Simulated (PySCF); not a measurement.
A series of derivatives of C=N[SiH](Cl)C#CC

Parent skeleton `[CH2:1]=[N:2][SiH:3]([Cl:4])[C:5]#[C:6][CH3:7]`; one hydrogen on atom 3 is replaced by X. Hydrogens on one atom are averaged.

Level of theory: structure optimised with GFN2-xTB, GIAO PBE0/pcSseg-1 shieldings, in PySCF 2.14.0 with density-fitted response routines (relativity neglected, isolated molecule, one computed conformer, rapidly exchanging positions averaged).

δ = σ(ref) − σ, references computed at the same level: 13C (σref 186.93), 29Si (σref 349.16), 1H (σref 31.72) vs TMS; 15N (σref 267.73) against NH3; 35Cl (σref 949.78) vs HCl.

(1) Give δ (ppm) for X = N=CH2, CH2CN, Cl, propynyl, ethynyl, vinyl, isopropenyl, CHCl2, NMe2.

(2) Which position responds most, and to which substituents?

Answers

(1) 
| X | SMILES | C1 | N2 | Si3 | Cl4 | C5 | C6 | C7 | H(C1) | H(C7) |
| --- | --- | --- | --- | --- | --- | --- | --- | --- | --- | --- |
| N=CH2 | C=N[Si](Cl)(C#CC)N=C | 174.4 | 417.2 | -47.3 | 37.0 | 81.9 | 113.0 | 5.6 | 8.70 | 2.09 |
| CH2CN | C=N[Si@](Cl)(C#CC)CC#N | 175.0 | 418.9 | -29.1 | 42.3 | 79.6 | 117.0 | 5.6 | 8.63 | 2.17 |
| Cl | C=N[Si](Cl)(Cl)C#CC | 173.8 | 422.7 | -34.7 | 86.7 | 84.6 | 113.0 | 5.6 | 8.57 | 2.10 |
| propynyl | C=N[Si](Cl)(C#CC)C#CC | 171.2 | 424.5 | -57.1 | 65.1 | 84.4 | 111.3 | 5.7 | 8.60 | 2.08 |
| ethynyl | C#C[Si@@](Cl)(C#CC)N=C | 172.6 | 421.7 | -57.1 | 62.3 | 82.3 | 112.7 | 5.7 | 8.65 | 2.10 |
| vinyl | C=C[Si@](Cl)(C#CC)N=C | 174.8 | 420.9 | -36.7 | 45.7 | 82.8 | 113.5 | 5.7 | 8.79 | 2.08 |
| isopropenyl | C=N[Si@@](Cl)(C#CC)C(=C)C | 174.1 | 421.5 | -35.3 | 40.3 | 82.7 | 113.5 | 5.7 | 8.75 | 2.09 |
| CHCl2 | C=N[Si@](Cl)(C#CC)C(Cl)Cl | 177.3 | 413.6 | -38.7 | 37.3 | 78.4 | 115.4 | 5.6 | 8.69 | 2.14 |
| NMe2 | C=N[Si@](Cl)(C#CC)N(C)C | 169.6 | 417.9 | -44.3 | 82.8 | 82.0 | 112.7 | 5.6 | 8.50 | 2.09 |

(2) Cl4: from 37.0 ppm with N=CH2 to 86.7 ppm with Cl.

Experimental scales use liquid or dissolved standards, which lie at an offset from isolated NH3 (liquid NH3: subtract about 20 ppm). Unscaled 15N shifts of sp2 nitrogen come out 20 to 40 ppm too high even then.

Cost: 9 timed runs behind this (PBE0/pcSseg-1 NMR shielding; inputs of 13 to 21 atoms) took 50 s to 2.1 min of wall time each (median 67 s), on one thread of Arm Neoverse N1 or Arm Neoverse V1. The hosts were shared with other jobs, which can slow a run.
